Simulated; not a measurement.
Question: The mean radii <r> (bohr) of the occupied orbitals of an atom or ion are listed with their occupations. Calculated with a radial shooting solver on a logarithmic mesh with Libxc functionals: scalar-relativistic Kohn-Sham, PBEsol, spin-unpolarised, spherical densities, finite nucleus; Fermi nuclear charge, rms radius of each element as measured or else 0.836 A^(1/3) + 0.57 fm.

| orbital | occ. | <r> |
|---|---|---|
| 1s | 2 | 0.01366 |
| 2s | 2 | 0.05735 |
| 2p | 6 | 0.05341 |
| 3s | 2 | 0.1479 |
| 3p | 6 | 0.1521 |
| 3d | 10 | 0.1384 |
| 4s | 2 | 0.3204 |
| 4p | 6 | 0.3450 |
| 4d | 10 | 0.3581 |
| 4f | 14 | 0.3546 |
| 5s | 2 | 0.6669 |
| 5p | 6 | 0.7504 |
| 5d | 10 | 0.8802 |
| 6s | 2 | 1.456 |
| 6p | 6 | 1.786 |
| 5f | 2 | 1.401 |
| 7s | 2 | 3.898 |
| 6d | 2 | 3.010 |

Name the element and its charge.

Answer: Z = 92, uranium, charge 0: U in [Rn] 5f2 6d2 7s2. The 1s radius gives Z: for a bare nucleus <r> = (2 gamma + 1)/(2Z) with gamma = sqrt(1 - (Z/c)^2), 0.01349 bohr for Z = 92, and screening makes it slightly larger (0.01366 here). The occupations add up to 92, and the charge is Z minus that.

Cost: the run behind this took 0.23 s (wall time) on one thread (processor not recorded).
